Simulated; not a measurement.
`CNB(C)Cl` + HCl → `CB(Cl)Cl` + CH₃NH₂ at 400 K and 1 bar (ligand exchange at a B–N bond).

Calculated with an electronic-structure code (gas phase, PBE0-D4/def2-TZVP geometries, no zero-point term in ΔE). CCSD(T)/CBS is the MP2 limit (def2-TZVPP, def2-QZVPP) plus CCSD(T) − MP2 in def2-TZVPP, frozen cores. This one scheme is used for every species. One conformer a species, not always the lowest.

```tsv
species	CCSD(T)/CBS energy (Eh)	H − E (kJ/mol)	S (J/(mol·K))
`CNB(C)Cl`	-619.69503	289.8	374.1
HCl	-460.38127	29.6	195.4
`CB(Cl)Cl`	-984.30310	137.6	343.7
CH₃NH₂	-95.75281	185.4	256.0
```

H − E and S are ideal-gas, rigid-rotor, harmonic terms from PBE0-D4/def2-TZVP, for one conformer and one mirror image of each species. 1 Eh = 2625.50 kJ/mol, R = 8.31446 J/(mol·K).

**Question.** By hand: ΔE, ΔH, ΔS and ΔG.

**Answer.** ΔE = (-984.30310) + (-95.75281) − (-619.69503) − (-460.38127) = 0.02039 Eh = 53.5 kJ/mol. Δ(H − E) = 137.6 + 185.4 − 289.8 − 29.6 = 3.6, so ΔH = 57.1 kJ/mol. ΔS = 343.7 + 256.0 − 374.1 − 195.4 = 30.2 J/(mol·K). ΔG = 57.1 − 400 × (30.2)/1000 = 45.0 kJ/mol.

**Question.** By hand: the equilibrium constant, and the temperature at which ΔG would vanish if ΔH and ΔS stayed fixed.

**Answer.** log₁₀ K = −ΔG/(RT ln 10) = -5.9. ΔG = 0 at ΔH/ΔS = 1891 K.

ΔH outweighs TΔS. A doubt of 5 kJ/mol in ΔE shifts log₁₀ K by 0.7 here. Other conformers and mirror images would add mixing entropy, several J/(mol·K) or more a flexible species. Modes under 60 cm⁻¹, often nearly free rotors, make the harmonic entropy too high. These are equilibria of isolated gas molecules and say nothing of rates. Largest T1 diagnostic: 0.011 (customary marks: 0.02 for closed shells, 0.045 for open ones).

Wall-clock times of runs on species here (2 to 12 atoms): CCSD(T)/def2-QZVPP single point, 0.95 s on 2 threads; MP2/def2-QZVPP single point (3 runs), 4.9 to 20 s each on 2 to 4 threads; PBE0-D4/def2-TZVP relaxation (4 runs), 0.65 to 51 s each on 2 to 4 threads; PBE0-D4/def2-TZVP vibrational analysis (4 runs), 1.5 s to 2.7 min each on 2 to 4 threads. They ran on Arm Neoverse V1 or Arm Neoverse V2 (where recorded). Some hosts were shared, and the program was a development build.
